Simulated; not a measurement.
Coupled-cluster diagnostics for the cluster PbF₃⁻ (the lowest singlet isomer of a short search).

Geometry of the singlet (r2SCAN-D4/def2-TZVPD):

```xyz
4

Pb   -0.200   -0.510   -0.598
F     1.076   -1.136    0.976
F    -1.695    0.344    0.640
F     0.819    1.302   -1.018
```

In the def2 sets Pb takes a core potential; there is no spin–orbit coupling. Correlated methods freeze 7 core orbitals; core or outer-core shells of Pb are correlated, in sets that lack core-valence functions. The structure comes from a short search, and lower isomers may exist.

Problem. Estimate the CCSD(T) correlation energy, the shares of MP2 and (T), T1 and the reference's ⟨S²⟩ for: charge -1, singlet, own geometry in def2-TZVPPD; and the rough time on 4 threads of Arm Neoverse V1 on a shared host.

Solution. 
```
                           state        basis  correlation (eV)  MP2 share (%)  (T) share (%)     T1  ⟨S²⟩ (pure)  wall time
charge -1, singlet, own geometry  def2-TZVPPD           -32.507          100.2            3.0  0.018  0.00 (0.00)       56 s
```
Customary marks for T1 are 0.02 (closed shells), 0.045 (open shells) and about 0.05 (3d metals). T1 stays under 0.02 throughout.
